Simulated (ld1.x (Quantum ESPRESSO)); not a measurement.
**actinium (Ac): TM semilocal pseudisation with LDA (PZ), scalar-relativistic reference atom.**

- Element: actinium
- Generator: ld1.x (Quantum ESPRESSO) 7.5
- Type: norm-conserving Troullier–Martins (semilocal form)
- Functional: LDA (PZ)
- Relativity: scalar-relativistic
- Frozen core: [Xe] 4f14 5d10
- Valence charge: 11
- Reference configuration: 6s2 6p6 6d1 7s2 7p0
- Partial waves: 6s (bound): rc 2.80 bohr; 6p (bound): rc 0.85 bohr; 5f channel at 0.15 Ry: rc 2.90 bohr; 6d (bound): rc 3.45 bohr
- Local potential: the d channel
- Core correction: Bessel-smoothed model core inside 0.40 bohr

Occupied shells without a wave of their own: 7s. They enter only through the test configuration that unscreens the potential, and ld1.x also counts them in the model core charge.

Does this generation succeed?

No. ld1.x (Quantum ESPRESSO) 7.5 stopped with "run_pseudo: Errors in PS-KS equation": the pseudo-atom solver did not find the valence states with the expected number of nodes, which is the usual sign of a ghost state. The 6p radius of 0.85 bohr lies inside the outermost node of the all-electron wave at 0.95 bohr. Before that it printed "Warning: n=2, l=1 expected 0 nodes, found 1".

Timing: the calculation behind this lasted 0.75 s of wall time on one thread (processor not recorded).
